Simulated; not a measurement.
A search over several starts for the lowest SCF solution of C2H3AuO2⁺, that is Au(CO)(OMe) with one electron fewer at the given spin, in a small basis.

```yaml
crystal:
  periodic: [false, false, false]
  atoms:
    - {symbol: Au, position_ang: [0.003278, -0.754794, 1.054646]}
    - {symbol: C, position_ang: [0.043973, -0.891402, 2.915680]}
    - {symbol: O, position_ang: [0.072505, -0.886580, 4.059497]}
    - {symbol: O, position_ang: [-0.036324, -0.644805, -0.873205]}
    - {symbol: C, position_ang: [-0.023267, 0.544219, -1.614343]}
    - {symbol: H, position_ang: [-0.913535, 1.179068, -1.430424]}
    - {symbol: H, position_ang: [-0.020198, 0.287134, -2.689292]}
    - {symbol: H, position_ang: [0.873567, 1.167150, -1.422550]}
basis:
  gaussian: {orbitals: def2-SVP}
total_charge: 1
magnetization: {spin_polarized: true, initial_magnetization: 1}
hamiltonian: {xc: pbe0, dispersion: d4}
output: {orbitals: {seedname: orbitals}}
```

```sh
$ dft run in.yaml --threads 4 --pin off --events-out ev --progress --plain --max-ram 3916MiB
```

Output, abridged:

```
Functional definition: PBE0
1032 factors; integrals over basis functions are off by at most 1.2e-3 eV
mean field evaluation 1: about -9876.9305 eV, gradient 5.2e1 eV
mean field evaluation 2: about -9737.3574 eV, gradient 1.6e2 eV
mean field evaluation 4: about -9886.7582 eV, gradient 2.4e1 eV
mean field evaluation 8: about -9888.9840 eV, gradient 1.0e0 eV
mean field evaluation 16: about -9889.3037 eV, gradient 6.8e-2 eV
mean field evaluation 32: about -9889.4285 eV, gradient 4.3e0 eV
mean field -9889.73603537 eV, -363.4410957960 hartree, gradient 7.3e-6 eV, S^2 0.754879; 2 other end points of the search recorded, 0 dependent functions left out
reference -9889.73606566 eV, -363.4410969091 hartree; 25, 24 occupied and 78, 79 virtual orbitals, 1032 factors
Total energy: -9889.84788874 eV, -363.4452063316 hartree
```

It took 4.2 s on 4 threads of Arm Neoverse V1 on a shared host.

In the def2 sets Au takes a core potential; there is no spin–orbit coupling.
